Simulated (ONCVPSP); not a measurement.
## Am: ONCV pseudisation with PBE, scalar-relativistic reference atom.

Am, optimised norm-conserving Vanderbilt (ONCV), made with ONCVPSP 4.0.1 (PBE, scalar-relativistic). Core [Xe] 4f14 5d10, reference 5f7 6s2 6p6 7s1.5 (charge +0.5). Waves: 6s+7s: rc 1.95 bohr, ncon 4, nbas 7, qcut 4.9 1/bohr, 2 projectors; 6p: rc 1.90 bohr, ncon 3, nbas 7, qcut 3.6 1/bohr, 2 projectors, debl 0.8 Ha; d scattering state at 0.05 Ha: rc 1.60 bohr, ncon 5, nbas 8, qcut 5.7 1/bohr, 2 projectors, debl 3.9 Ha; 5f: rc 1.55 bohr, ncon 4, nbas 9, qcut 9.5 1/bohr, 3 projectors, debl 3.7 Ha. Local part: polynomial inside 1.50 bohr (lpopt 5, dvloc0 -1 Ha). Core correction: none.

In the p channel the program set the typed energies aside and used -0.952, 0.250 Ha.

All-electron outer shells of the reference configuration (PBE, scalar-relativistic, ld1.x):

```json
{"shell": "6s", "level (eV)": "-53.85", "outermost node (bohr)": "0.73", "outermost maximum (bohr)": "1.26"}
{"shell": "6p", "level (eV)": "-25.89", "outermost node (bohr)": "0.83", "outermost maximum (bohr)": "1.52"}
{"shell": "7s", "level (eV)": "-6.37", "outermost node (bohr)": "1.65", "outermost maximum (bohr)": "3.35"}
{"shell": "5f", "level (eV)": "-5.53", "outermost node (bohr)": "0.41", "outermost maximum (bohr)": "0.96"}
```

**Question.** Estimate the cutoffs (Ha) at which the residual kinetic energy of the hardest occupied pseudo-wave falls to 1 and 0.1 mHa per electron.

**Answer.** 40 Ha and 59 Ha.

**Question.** Does the potential have ghost states?

**Answer.** Ghosts flagged at negative energy: d at -89.0 eV, s at -0.05 eV; GHOST(+) flagged for p at 91.4 eV. A true bound ghost makes a file unfit for plane-wave use.

Its largest configuration-test error is -10 meV (5f7 6s2 6p6 7s0). 1 of 4 tests not solved or not reliable.

The ONCVPSP run behind this took 5.8 s of wall time on one thread (processor not recorded).
